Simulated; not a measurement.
Which method gave which barrier?

Saddle point of CH₆FGeN, closed shell (CH₆FGeN ([CH3][NH][GeH2][F]) → CH₅GeN ([CH3][N][GeH2]) + HF; bonds formed: F2–H5; bonds broken: Ge1–F2, N3–H5), PBE0-D4/def2-TZVP structure:

```
10
angstrom
Ge -0.2634 -1.3196 0.4260
F 1.3854 -1.3754 -1.2538
N 0.4805 0.2281 0.2221
C -0.2453 1.4641 0.0494
H 1.2354 -0.4299 -0.7270
H 0.4955 -2.5290 0.9512
H -1.7963 -1.4997 0.3329
H 0.0606 2.1933 0.8078
H -1.3367 1.3641 0.1179
H -0.0158 1.9043 -0.9265
```

Computed with an electronic-structure code (basis: def2-TZVPP, with def2-QZVPP for the basis limit); correlated methods freeze the cores. Filled d shells of the heavier atoms are correlated. The def2 sets are not built for correlating such inner shells, so the correlated values are less sure here. Extrapolation: Hartree–Fock as exp(−7.88 √X), correlation as X^−2.97. Four methods, as single points on the PBE0-D4 structures, gave these electronic barriers from the start structure: 242.5, 276.0, 288.1, 361.3 kJ/mol.

(1) The methods were, in alphabetical order, CCSD(T), HF, PBE-D4, PBE0-D4. Which gave which? (Judge from chemistry; the calculation decides.)

No T1 diagnostic of these runs exceeds 0.020. The restricted Hartree–Fock reference is unstable towards an unrestricted one at one or more of these structures.

Answers

(1) Computed: PBE-D4 242.5; PBE0-D4 276.0; CCSD(T) 288.1; HF 361.3 kJ/mol. For comparison, CCSD(T) at an estimated basis limit (MP2 extrapolated from triple and quadruple zeta, plus CCSD(T) − MP2 in triple zeta) gives 284.6 kJ/mol.

Labels in which every atom is bracketed show which atoms are joined, not bond orders.

For scale, one of the runs: CCSD(T)/def2-TZVPP, 225 basis functions, launched by `dft run in.yaml --threads 4 --pin off --events-out ev --progress --plain --max-ram 9574MiB`. The run took 2.7 min on 4 CPU threads of an Arm Neoverse V1 (shared host), with 3.9 GiB of host memory at its peak.
